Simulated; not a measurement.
Reaction (ligand exchange at a B–C bond): `CB(Cl)[C](=N)[AlH2]` + `CC(=O)O` → `CB(Cl)OC(C)=O` + `N=[CH][AlH2]`

Computed with an electronic-structure code on PBE0-D4/def2-TZVP structures; ΔE is electronic, products minus reactants. CBS: MP2 limit from def2 TZ/QZ plus the TZ coupled-cluster correction, frozen cores. DFT in def2-TZVPP. Each species was taken in one conformer, which may not be the lowest. Close contacts that the SMILES don't draw, and that count in the energies: Al···Cl 2.61 Å in `CB(Cl)[C](=N)[AlH2]`.

```csv
level,ΔE (kJ/mol),difference from CCSD(T)/CBS
PBE-D4,-64.0,16.9
PBE0-D4,-70.1,10.8
ωB97X-V,-81.5,-0.6
B2PLYP,-86.1,-5.2
PBE,-66.5,14.4
r2SCAN,-73.9,7.0
PBE0,-72.2,8.7
HF/def2-TZVPP,-107.3,-26.4
MP2/def2-TZVPP,-80.9,0.0
CCSD/def2-TZVPP,-87.8,-6.9
CCSD(T)/def2-TZVPP,-83.1,-2.2
HF/def2-QZVPP,-108.1,-27.2
MP2/def2-QZVPP,-79.9,1.0
HF/CBS(def2),-108.2,-27.3
MP2/CBS(def2),-78.7,2.2
CCSD/CBS(def2),-85.6,-4.7
CCSD(T)/CBS,-80.9,0
```

Largest T1 diagnostic among the species: 0.015.

In def2-TZVPP, CCSD(T) changes the Hartree–Fock value by +24.2 kJ/mol (the triples alone add +4.7 kJ/mol) and MP2 changes it by +26.4 kJ/mol. The D4 term adds +4.4 kJ/mol with B3LYP and +2.1 kJ/mol with PBE0; it sums over pairs of atoms, weighted by their polarisabilities, and B3LYP, whose exchange is more repulsive, gets the larger term.

B3LYP here is the variant with VWN-RPA as its local correlation; programs differ in this.

CCSD(T)/CBS has its own doubt, a few kJ/mol and more with outer-core shells, so smaller differences from it don't rank the levels.

Wall times of runs on species here (7 to 13 atoms): PBE-D4/def2-TZVPP single point (4 runs), 1.1 to 3 s each on 2 to 4 threads, plus one NVIDIA H100 GPU for one of the runs; PBE0-D4/def2-TZVP vibrational analysis (2 runs), 42 to 43 s each on 2 threads. They ran on AMD EPYC 7R13 or Arm Neoverse V2 (where recorded). Some hosts and some GPUs were shared, and the program was a development build.
